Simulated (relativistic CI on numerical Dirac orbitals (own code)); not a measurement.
## Pa⁷¹⁺: sensitivity of the levels to the model

Base calculation: Dirac-Coulomb-Breit CI, separate exchange-only KLI orbitals for each configuration, model QED, unscaled Slater integrals.

CI space (outside the closed core [Ne]): 3s²3p⁶3d², 3s²3p⁵3d³, 3s3p⁶3d³, 3s²3p⁶3d4s, 3s²3p⁶3d4p, 3s²3p⁶3d4d, 3s²3p⁵3d²4s, 3s²3p⁶3d4f, 3s²3p⁵3d²4p, 3s²3p⁵3d²4d, 3s²3p⁶4s², 3p⁶3d⁴, 3p⁵3d⁵, 3p⁵3d⁴4s. Double excitations out of closed p, d and f shells are left out; levels of such configurations are missing from the list, as are those of other unlisted configurations, and high levels can miss mixing partners. These lack a partner that the ground configuration has and come out too high: 3s²3p⁵3d²4p, 3s²3p⁵3d²4d.

The lowest level and the first level of each name with at least 55 % of one term (blank where a level has no safe partner in the second run):

```
         Level  Base (eV)  Shift (eV)
 3s²3p⁶3d² ³F2      0.000       0.000
 3s²3p⁶3d² ³P0     32.873      +0.295
 3s²3p⁶3d² ³F3    194.354      -0.119
 3s²3p⁶3d² ¹G4    212.505      -0.040
 3s²3p⁶3d² ³P1    215.592      +0.334
 3s²3p⁶3d² ³F4    399.101      -0.103
 3s²3p⁶3d² ¹S0    443.691      +0.166
3s²3p⁵3d³ ³I°7    757.483
```

At this charge energies of transitions that change n are usually good to better than 1 %, and those within a shell (Δn = 0) to a few per cent.

**Question.** One thing was changed in a second run, which moved the levels as shown. Which?
A. only the first configuration
B. QED terms removed
C. only the first 3 configurations
D. Breit term removed

**Answer.** A. Only the first configuration. With fewer configurations the levels that remain lose their mixing partners.

LS names give the leading component of a level, which can be under half, so a name can repeat, a term be missing and a line seem to break the LS rules.

Time and hardware: of two timed runs behind this, the shorter took 0.03 s of wall time and the longer 0.89 s, on one thread of Intel Xeon 6975P-C (Granite Rapids). The hosts were shared with other jobs, which can slow a run.
